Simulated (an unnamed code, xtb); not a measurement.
One start, two levels: C2H8F2Si2 (intended: SMILES CC[SiH2][SiH](F)F), every atom displaced at random, sigma 0.30 A.

```xyz
14

C     -0.2897    -1.5730     1.0266
C     -0.6866    -0.1917     0.5102
Si     0.7166     0.2512    -0.4215
Si    -0.5290     2.0663    -1.5355
F     -0.9162     1.1899    -2.4821
F      0.7857     2.3917    -3.3046
H      0.7320    -2.3438     1.8502
H      1.5341    -1.0193     2.5613
H     -0.7632    -2.5738     1.8071
H     -1.1748    -1.3571     0.0800
H     -1.1543     0.2221     1.3380
H      1.5789     0.7453     0.3040
H      1.2093    -0.3668    -0.9484
H     -1.0429     2.5590    -0.7852
```
Charge 0, spin multiplicity 1.

With GFN2-xTB in xtb 6.7.1 the first stationary point (very flat minimum (lowest mode 12 cm⁻¹; its symmetry is not resolved)) lies 814.5 kcal/mol below the start; the intended bonds are there; point group C1.

Task: What does B3LYP (VWN5)/def2-TZVP, restricted in the unnamed code give from the same start?

Result: The same connectivity: the first stationary point (minimum) lies 648.7 kcal/mol below the start; the intended bonds are there; point group C1.
Bond lengths (Å): C1–C2 1.536, C1–H7 1.092, C1–H8 1.092, C1–H9 1.093, C2–Si3 1.890, C2–H10 1.094, C2–H11 1.095, Si3–Si4 2.354, Si3–H12 1.487, Si3–H13 1.486, Si4–F5 1.604, Si4–F6 1.602, Si4–H14 1.480; angles (°): C2–C1–H7 111.4, C2–C1–H8 111.5, C2–C1–H9 111.1, H7–C1–H8 107.5, H7–C1–H9 107.5, H8–C1–H9 107.6, C1–C2–Si3 113.9, C1–C2–H10 110.1, C1–C2–H11 110.0, Si3–C2–H10 108.1, Si3–C2–H11 108.4, H10–C2–H11 106.0, C2–Si3–Si4 111.6, C2–Si3–H12 110.5 (the first ones only).  Bonds are judged by distance (1.2 times the sum of covalent radii, 1.32 for bridging hydrogen, 1.5 where pieces are held stiffly; atoms across a flat four-ring of two O, N, S or halogen bridges, and doubly bridged s-block atoms, are not joined).
